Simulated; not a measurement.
Species: W. Configuration: [Xe] 4f14 5d4 6s2. All-electron calculation, Dirac Kohn-Sham, PBE, spin-unpolarised, spherical densities, point nucleus; open shells are shared between the two j in proportion to 2j + 1. Program: a radial shooting solver on a logarithmic mesh with Libxc functionals.

X-ray form factor f0, the Fourier transform of the density (f0(0) = 74):

| sin(theta)/lambda (1/angstrom) | f0 (electrons) |
|---|---|
| 0.05 | 72.782 |
| 0.1 | 69.779 |
| 0.15 | 66.115 |
| 0.2 | 62.421 |
| 0.25 | 58.864 |
| 0.3 | 55.461 |
| 0.4 | 49.162 |
| 0.5 | 43.646 |
| 0.6 | 38.909 |
| 0.8 | 31.304 |
| 1 | 25.598 |
| 1.25 | 20.636 |
| 1.5 | 17.506 |
| 2 | 13.867 |

The run behind this took 0.16 s of wall time on one thread (processor not recorded).
